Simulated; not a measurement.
Reactions of `C=C[SiH](F)Br`.

Computed with an electronic-structure code on PBE0-D4/def2-TZVP structures; ΔE is electronic, products minus reactants. CCSD(T)/CBS adds triple-zeta CCSD(T) − MP2 to the extrapolated MP2 energy (def2 sets, frozen cores). This one scheme is used for every species. For Br outer-core shells are correlated without core-valence functions, which leaves a few kJ/mol of doubt a bond. Scalar relativity is left out up to krypton. One conformer a species, not always the lowest.

```json
{"reaction": "`C=C[SiH](F)Br` + `O[SiH3]` → `C=C[SiH](F)O[SiH3]` + HBr", "MP2/CBS(def2) (kJ/mol)": "-24", "CCSD(T)/CBS(def2) (kJ/mol)": "-30"}
{"reaction": "`C=C[SiH](F)Br` → `F[Si]Br` + `C=C`", "MP2/CBS(def2) (kJ/mol)": "173", "CCSD(T)/CBS(def2) (kJ/mol)": "157"}
{"reaction": "`C=C[SiH](F)Br` + H–F → `C=C[SiH](F)F` + HBr", "MP2/CBS(def2) (kJ/mol)": "-41", "CCSD(T)/CBS(def2) (kJ/mol)": "-48"}
{"reaction": "`C=C[SiH](F)Br` → `C=CF` + `[SiH]Br`", "MP2/CBS(def2) (kJ/mol)": "445", "CCSD(T)/CBS(def2) (kJ/mol)": "416"}
{"reaction": "`C=C[SiH](F)Br` + `C=C` → `C=C[SiH](Br)C=C` + H–F", "MP2/CBS(def2) (kJ/mol)": "125", "CCSD(T)/CBS(def2) (kJ/mol)": "130"}
{"reaction": "`C=C[SiH](F)Br` + `[OH][Al]([OH])[O][SiH3]` → `C=C[SiH](F)O[SiH3]` + `[OH][Al]([OH])[Br]`", "MP2/CBS(def2) (kJ/mol)": "-30", "CCSD(T)/CBS(def2) (kJ/mol)": "-33"}
{"reaction": "`C=C[SiH](F)Br` → `C=CBr` + `F[SiH]`", "MP2/CBS(def2) (kJ/mol)": "389", "CCSD(T)/CBS(def2) (kJ/mol)": "367"}
{"reaction": "`C=C[SiH](F)Br` + CH₃OH → `C=C[SiH](F)OC` + HBr", "MP2/CBS(def2) (kJ/mol)": "-5", "CCSD(T)/CBS(def2) (kJ/mol)": "-10"}
{"reaction": "`C=C[SiH](F)Br` + `N[SiH3]` → `F[SiH](Br)N[SiH3]` + `C=C`", "MP2/CBS(def2) (kJ/mol)": "-73", "CCSD(T)/CBS(def2) (kJ/mol)": "-73"}
{"reaction": "`C=C[SiH](F)Br` + `BO` → `BO[SiH](F)C=C` + HBr", "MP2/CBS(def2) (kJ/mol)": "3", "CCSD(T)/CBS(def2) (kJ/mol)": "-3"}
```

Largest T1 diagnostic: 0.015, for `F[SiH]`.

Wall times of runs on species here (2 to 13 atoms): PBE0-D4/def2-TZVP relaxation (21 runs), 0.76 to 66 s each on 2 to 4 threads, plus one NVIDIA H100 GPU for 5 of the runs; PBE0-D4/def2-TZVP vibrational analysis (17 runs), 1.2 s to 3.5 min each on 2 to 4 threads, plus one NVIDIA H100 GPU for 3 of the runs. They ran on various AMD EPYC and Arm Neoverse processors (where recorded). Some hosts and some GPUs were shared, so the times are rough. The program was a development build.
